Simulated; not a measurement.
Values are calculated unless marked as measured or tabulated.
Species: the francium ion Fr2+. Configuration: [Hg] 6p5.

Level of theory: non-relativistic Kohn-Sham, SCAN, spin-polarised, spherical densities, point nucleus; open shells are filled with parallel spins first (spin-orbit coupling, left out, can overturn this in heavy ions); meta-GGA in the generalised Kohn-Sham scheme; relativity is left out, which matters for an element this heavy (a radial shooting solver on a logarithmic mesh with Libxc functionals).

Energy parts (hartree):
total: -22480.3449
kinetic: 22475.5741
electron-nucleus: -53345.1749
Hartree: 8788.6500
exchange-correlation: -399.3940

Orbitals (lengths in bohr, moments of r in powers of bohr; r(90%) holds 90 % of the orbital's charge):
orbital  occ.  eigenvalue (hartree)  r(90%)       <r^4>
1s up       1             -3289.307  0.0309   4.112e-07
1s down     1             -3289.306  0.0309   4.112e-07
2s up       1             -564.0374   0.112  0.00006493
2s down     1             -564.0370   0.112  0.00006493
2p up       3             -544.3428  0.0992  0.00004042
2p down     3             -544.3419  0.0992  0.00004042
3s up       1             -139.4470   0.266    0.002129
3s down     1             -139.4463   0.266    0.002129
3p up       3             -129.8711   0.258    0.001864
3p down     3             -129.8700   0.258    0.001863
3d up       5             -112.0378   0.232    0.001212
3d down     5             -112.0366   0.232    0.001212
4s up       1             -33.96848   0.560     0.04311
4s down     1             -33.96753   0.560     0.04311
4p up       3             -29.62655   0.568     0.04525
4p down     3             -29.62530   0.568     0.04524
4d up       5             -21.61394   0.583     0.04946
4d down     5             -21.61241   0.583     0.04945
4f up       7             -10.70523   0.607     0.05842
4f down     7             -10.70344   0.607     0.05840
5s up       1              -7.23848    1.19      0.8750
5s down     1              -7.23632    1.19      0.8748
5p up       3              -5.65521    1.26       1.116
5p down     3              -5.65309    1.26       1.114
5d up       5              -2.96947    1.50       2.196
5d down     5              -2.96510    1.49       2.169
6s up       1              -1.41012    2.78       25.79
6s down     1              -1.37464    2.78       25.99
6p up       3              -1.00225    3.15       42.60
6p down     2              -0.96821    3.17       43.69

The highest occupied level is 6p down at -26.346 eV. For comparison, the ionisation energy in NIST's Atomic Spectra Database is 34 eV (semi-empirical). In exact Kohn-Sham theory the highest level is minus the ionisation energy, but local and semilocal functionals leave it too shallow, through self-interaction and a potential that decays too fast; potentials with the right tail come closer.

Run on one thread of a shared host, so times are rough (Arm Neoverse V2): 0.3 s of CPU time, 0.3 s wall, 19 iterations on 2587 mesh points.
